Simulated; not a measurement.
Reactions of C₃H₁₀OSi, SMILES `COC[SiH2]C`.

Gas-phase electronic energies from the program, PBE0-D4/def2-TZVP geometries. CCSD(T)/CBS is the MP2 limit (def2-TZVPP, def2-QZVPP) plus CCSD(T) − MP2 in def2-TZVPP, frozen cores. This one scheme is used for every species. Functionals use def2-TZVPP. Triplets are unrestricted, without spin–orbit coupling. Each species was taken in one conformer, which may not be the lowest.

| reaction | MP2/CBS(def2) (kJ/mol) | CCSD/CBS(def2) (kJ/mol) | r2SCAN-D4 (kJ/mol) | PBE-D4 (kJ/mol) | CCSD(T)/CBS(def2) (kJ/mol) |
| --- | --- | --- | --- | --- | --- |
| `COC[SiH2]C` → `C[SiH2]C(C)O` | -57 | -52 | -48 | -47 | -52 |
| `COC[SiH2]C` + `[NH2][Al]([F])[Cl]` → `C[SiH2][Al]([F])[Cl]` + `COCN` | 121 | 112 | 106 | 87 | 110 |
| `COC[SiH2]C` + `[AlH2][SH]` → `C[SiH2]C[S][AlH2]` + CH₃OH | -22 | -7 | -4 | -7 | -11 |
| `COC[SiH2]C` + `CB(O)O` → `COC[SiH2]O` + `CB(C)O` | 24 | 25 | 28 | 32 | 25 |
| `COC[SiH2]C` → `CO[SiH](C)C` | -212 | -206 | -201 | -186 | -203 |
| `COC[SiH2]C` + `CBNCF` → `C[SiH2]NCF` + `CBCOC` | 60 | 59 | 61 | 68 | 62 |
| `COC[SiH2]C` + `C=C(O)F` → `C=C(F)O[SiH2]C` + dimethyl ether | -119 | -118 | -114 | -101 | -116 |
| `COC[SiH2]C` → `CC[SiH2]CO` | -34 | -30 | -24 | -26 | -30 |
| `COC[SiH2]C` → `CC([SiH3])CO` | -25 | -21 | -11 | -11 | -21 |
| `COC[SiH2]C` → `CO[SiH2]C` + `[CH2]` (triplet) | 288 | 268 | 265 | 306 | 282 |

Largest T1 diagnostic: 0.012, for `C=C(O)F`.

Wall times of runs on species here (3 to 15 atoms): PBE-D4/def2-TZVPP single point (22 runs), 0.5 to 5.5 s each on 2 to 4 threads, plus one NVIDIA H100 GPU for one of the runs; PBE0-D4/def2-TZVP vibrational analysis (14 runs), 1.9 s to 5 min each on 2 to 4 threads. They ran on various AMD EPYC, Arm Neoverse and Intel Xeon processors (where recorded). Some hosts and some GPUs were shared, and the program was a development build.
